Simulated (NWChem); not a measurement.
# C2H4FNOSi; SMILES CC1=N[Si@H](F)O1

```xyz
10

C     -0.0926    -2.4839     0.3224
C      0.0802    -1.0340     0.0735
N      1.1645    -0.3337     0.0496
Si     0.0842     0.9724    -0.3961
F     -0.1239     2.1825     0.6401
O     -1.0651    -0.3003    -0.1818
H     -0.5868    -2.9488    -0.5440
H      0.8796    -2.9543     0.5054
H     -0.7566    -2.6280     1.1881
H      0.1202     1.5553    -1.7507
```
Atoms are numbered in this order, from 1.

All runs: NWChem. Pople sets run with spherical d functions. Geometry: optimised at PBE0/def2-SVP. GIAO values for the isolated, static molecule; σ is the absolute isotropic shielding, δ = σ(reference) − σ with the isolated reference molecule computed at the same levels (13C: tetramethylsilane, 19F: trichlorofluoromethane, 1H: tetramethylsilane, 15N: ammonia, 17O: water, 29Si: tetramethylsilane).

Question: Predict the results for B3LYP/6-31G*. Quantities: δ C2 (ppm); δ N3 (ppm); δ Si4 (ppm); δ F5 (ppm); δ O6 (ppm); δ H7 (rotor mean) (ppm); δ H10 (ppm).

Answer: 
```
Property                 Result
-----------------------  ------
δ C2 (ppm)                177.1
δ N3 (ppm)                246.7
δ Si4 (ppm)                -0.9
δ F5 (ppm)               -108.6
δ O6 (ppm)                214.0
δ H7 (rotor mean) (ppm)    2.02
δ H10 (ppm)                5.62
```
